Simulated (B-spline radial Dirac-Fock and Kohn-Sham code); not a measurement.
Run log: Ra⁶⁺

ΔSCF core binding energies without Breit or QED terms, calculated with a B-spline atomic structure program. Keys: rel is the Hamiltonian (dirac, or spin-free x2c and nr, where L3 and M5 stand for the whole 2p and 3d shells), method is hf or an exchange,correlation pair (spin-unpolarised, also for the hole states), nuc the nuclear model, radius_factor scales its radius, rmax is the box in bohr, h the logarithmic mesh step, order the B-spline order, points the quadrature points per cell, c_factor scales the speed of light, and damp, ndamp, maxit and tol steer the iteration. The run stops when the commutator error falls below 10·tol·max(1, Z/10), or the numerical noise floor, and the energy has settled to about 1e-8 Ha; the virial ratio is −V/T.

Input (task.json):

```json
{"items": [{"Z": 88, "q": 6, "cfg": [[1, 0, 2], [2, 0, 2], [2, 1, 6], [3, 0, 2], [3, 1, 6], [3, 2, 10], [4, 0, 2], [4, 1, 6], [4, 2, 10], [4, 3, 14], [5, 0, 2], [5, 1, 6], [5, 2, 10], [6, 0, 2], [6, 1, 2]], "A": 226, "rrms": 5.7211, "do": "settings", "holes": ["K", "L3", "M5"],
  "settings": [{"rel": "dirac", "method": "hf", "nuc": "fermi", "radius_factor": 1.0, "rmax": 45.0, "h": 0.3, "order": 8, "points": 10, "c_factor": 1.0, "maxit": 72, "damp": 0.97, "ndamp": 100, "tol": 1e-08}]}]}
```

Command: `python xray2_run.py task.json out`

Ground-state iterations:

```
iter   energy (Ha)        error
   1   -25011.23724299  2.93e+00
   2   -25019.11420450  3.18e-01
   3   -25019.19558307  3.06e-01
   4   -25019.27010485  2.95e-01
   5   -25019.33834875  2.83e-01
   6   -25019.40084513  2.73e-01
   7   -25019.45807978  2.62e-01
   8   -25019.51049760  2.52e-01
   9   -25019.55850603  2.43e-01
  10   -25019.60247816  2.33e-01
  11   -25019.64275558  2.24e-01
  12   -25019.67965098  2.16e-01
  13   -25019.71345065  2.07e-01
  14   -25019.74441661  1.99e-01
  15   -25019.77278870  1.92e-01
  23   -25019.92918428  1.40e-01
  31   -25020.00743790  1.02e-01
  39   -25020.04695509  7.40e-02
  47   -25020.06713114  5.39e-02
  55   -25020.07755794  3.93e-02
  63   -25020.08301535  2.87e-02
  71   -25020.08590878  2.10e-02
  72   -25020.08615921  2.02e-02
```

The ground state had not converged after 72 iterations, with total energy -25020.08616 Ha, virial ratio 1.83612 and highest orbital energy -76.08 eV. ΔSCF binding energies: K (1s) 104616.9 eV, L3 (2p3/2) 15571.6 eV, M5 (3d5/2) 3189.1 eV (not all states converged, so these are not final).

Task: One setting is unsound. Which, and why?

Result: damp is so close to 1 that the orbitals hardly move in each step. With the default settings (Dirac Hartree-Fock): The ground state converged in 10 iterations, with total energy -25020.08938 Ha, virial ratio 1.83612 and highest orbital energy -76.28 eV. ΔSCF binding energies: K (1s) 104616.9 eV, L3 (2p3/2) 15571.6 eV, M5 (3d5/2) 3189.0 eV.
